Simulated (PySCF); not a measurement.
Isomers of C5H8Cl2Si. Theory: TDDFT wB97X-D/def2-SVPD, vertical, gas phase, core orbitals frozen in the response in PySCF 2.14.0, density-fitted response routines. Geometries: GFN2-xTB; one conformer of each isolated species. Triplets are in the Tamm–Dancoff approximation.

A. `Cl[C@@H]1[C@H]2C[SiH2][C@]1(Cl)C2`
B. `C[C@@H]1[SiH2][C@@H](Cl)C=C1Cl`
C. `CCC#C[SiH2]C(Cl)Cl`
D. `C([SiH3])[C@]1(Cl)[C@@H]2[C@H]1[C@H]2Cl`

Lowest singlet levels (six at most, fewer where fewer were computed) with oscillator strengths:

1. 206 nm (f 0.074); 197 nm (f 0.228); 185 nm (f 0.024); 184 nm (f 0.001); 175 nm (f 0.003); 173 nm (f 0.034); T1 4.16 eV
2. 210 nm (f 0.000); 201 nm (f 0.020); 198 nm (f 0.001); 190 nm (f 0.020); 177 nm (f 0.001); 174 nm (f 0.019); T1 5.05 eV
3. 171 nm (f 0.002); 166 nm (f 0.000); 164 nm (f 0.018); 161 nm (f 0.007); 155 nm (f 0.062); 152 nm (f 0.031); T1 6.68 eV
4. 186 nm (f 0.017); 176 nm (f 0.045); 173 nm (f 0.000); 170 nm (f 0.001); 163 nm (f 0.006); 162 nm (f 0.012); T1 6.16 eV

**Question.** Which spectrum belongs to which structure?

**Answer.** 1 = B, 2 = C, 3 = D, 4 = A.
- A: S1 at 6.68 eV, HOMO→LUMO (63%), HOMO→LUMO+1 (13%), HOMO→LUMO+2 (11%); Löwdin shares by element: HOMO chlorine 37% or more, carbon 26% or more, silicon 12% (atoms not listed hold the other 25%); LUMO silicon 29%, chlorine 12% or more, hydrogen 9% or more, carbon 9% or more (atoms not listed hold the other 41%); HOMO -9.44 and LUMO 1.49 eV.
- B: S1 at 6.03 eV, HOMO-1→LUMO (46%), HOMO→LUMO (46%); Löwdin shares by element: HOMO carbon 52% or more, chlorine 34%; LUMO carbon 54% or more, chlorine 22% or more (atoms not listed hold the other 24%); HOMO -9.22 and LUMO 0.99 eV.
- C: S1 at 5.92 eV, HOMO-1→LUMO (65%); Löwdin shares by element: HOMO carbon 56% or more, chlorine 14% or more (atoms not listed hold the other 29%); LUMO carbon 26% or more, silicon 18%, chlorine 16% or more (atoms not listed hold the other 40%); HOMO -9.67 and LUMO 1.15 eV.
- D: S1 at 7.26 eV, HOMO→LUMO (32%), HOMO→LUMO+1 (20%), HOMO→LUMO+3 (8%); Löwdin shares by element: HOMO chlorine 44%, carbon 24% or more (atoms not listed hold the other 32%); LUMO silicon 24%, chlorine 21% or more, hydrogen 7% or more, carbon 6% or more (atoms not listed hold the other 41%); HOMO -9.97 and LUMO 1.86 eV.
B and C have S1 within 0.11 eV of each other; their strongest listed levels stand at 6.30 eV (f 0.228) and 6.16 eV (f 0.020).

Cost: 4 timed runs behind this (TDDFT wB97X-D/def2-SVPD; inputs of 16 atoms) took 40 s to 2.2 min of wall time each, on one thread of various AMD EPYC and Arm Neoverse processors. The hosts were shared, so the times are rough.
